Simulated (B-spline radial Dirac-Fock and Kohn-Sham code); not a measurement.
**The free moscovium atom: differential elastic cross section for electrons at 20 keV**

These are calculated numbers from a B-spline atomic structure program; the model is relativistic (Dirac) partial waves in the static field of the Dirac-Fock atom with Furness-McCarthy exchange, without polarisation or absorption potentials.

```
θ (°)  dσ/dΩ (a₀²/sr)  Sherman function
    0             647             0.000
    1             389             0.000
    2             159             0.000
    3            69.5             0.000
    5            18.0             0.000
    7            6.69            -0.001
   10            2.31            -0.002
   15           0.710             0.001
   20           0.300             0.014
   25           0.151             0.029
   30          0.0877             0.028
   40          0.0394            -0.046
   50          0.0225            -0.133
   60          0.0146            -0.097
   70         0.00976             0.081
   80         0.00640             0.328
   90         0.00404             0.524
  100         0.00262             0.442
  110         0.00217            -0.093
  120         0.00258            -0.572
  130         0.00367            -0.641
  140         0.00514            -0.524
  150         0.00669            -0.377
  160         0.00802            -0.240
  170         0.00892            -0.116
  180         0.00924             0.000
```

The total elastic cross section is 3.07 a₀², the first transport cross section 0.0966 a₀² and the second, weighted with (3/2) sin²θ, 0.160 a₀². The mean deflection is ⟨1 − cos θ⟩ = 0.0314, and 0.81 % of the collisions scatter beyond 90°.

On this grid of angles the cross section has a minimum near 110°.

Phase shifts modulo π (rad) for κ = −1 to −5: -1.111, -0.154, -1.465, 0.731, 0.040.
